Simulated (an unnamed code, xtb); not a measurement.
# C4H7FSe: which of two isomers lies lower

We compare X, `CC(C)C(F)=[Se]`, a singlet, with Y, `F[C@@H]1CCC[Se]1`, a singlet. Both are isolated molecules in the gas phase, relaxed with PBE-D3(BJ)/def2-SVP; each stands in its lowest conformer found.

Runs give these differences E(Y) − E(X): GFN2-xTB −11.3 kcal/mol; HF/STO-3G −32.3 kcal/mol (at GFN2-xTB geometries); r2SCAN-D4/def2-SVP −10.5 kcal/mol (at GFN2-xTB geometries).

Estimate E(Y) − E(X) at the level CCSD(T)/def2-SVP + ΔMP2/def2-TZVPP.

Calculated at CCSD(T)/def2-SVP + ΔMP2/def2-TZVPP: E(Y) − E(X) = −13.1 kcal/mol, so structure Y lies lower.

How the difference moves with the method:

| level | geometry | E(Y) − E(X) (kcal/mol) | departure from the last row (kcal/mol) | job, with rough time for the two |
| --- | --- | --- | --- | --- |
| GFN2-xTB | GFN2-xTB | −11.3 | +1.7 | optimisation |
| HF/STO-3G | GFN2-xTB | −32.3 | −19.3 | single point, 0.42 s |
| r2SCAN-D4/def2-SVP | GFN2-xTB | −10.5 | +2.6 | single point, 3.8 s |
| PBE-D3(BJ)/def2-SVP | PBE-D3(BJ)/def2-SVP | −9.9 | +3.1 | optimisation, 25 s |
| HF/def2-SVP | PBE-D3(BJ)/def2-SVP | −12.2 | +0.8 | part of the CCSD(T) run |
| MP2/def2-SVP | PBE-D3(BJ)/def2-SVP | −8.1 | +4.9 | part of the CCSD(T) run |
| CCSD(T)/def2-SVP | PBE-D3(BJ)/def2-SVP | −7.7 | +5.3 | single point |
| CCSD(T)/def2-SVP + ΔMP2/def2-TZVPP | PBE-D3(BJ)/def2-SVP | −13.1 |  | single point, 77 s |

As drawn, Y has 2 C–Se in place of 1 C=Se. Structure X has no ring, Y a 5-membered ring.

None of the levels shown reverses the order. The largest departure from CCSD(T)/def2-SVP + ΔMP2/def2-TZVPP is that of HF/STO-3G, 19.3 kcal/mol. The last row adds to CCSD(T) the change of the MP2 difference between the two basis sets, here −5.3 kcal/mol, a large step that makes the value less sure.

With thermal terms from frequencies at re-optimised GFN2-xTB minima (ideal gas, soft modes damped towards free rotors, one conformer each, 298.15 K, 1 atm): the zero-point term adds +0.7 kcal/mol; ΔH is −13.1 and ΔG −11.4 kcal/mol.

The correlated steps freeze 14 core orbitals; the filled d shell of Se is correlated, in a basis made for valence electrons. Mirror images aren't counted in ΔG. Programs: unnamed code, xtb 6.7.1; the last row on 4 threads of Arm Neoverse V1 on a shared host.
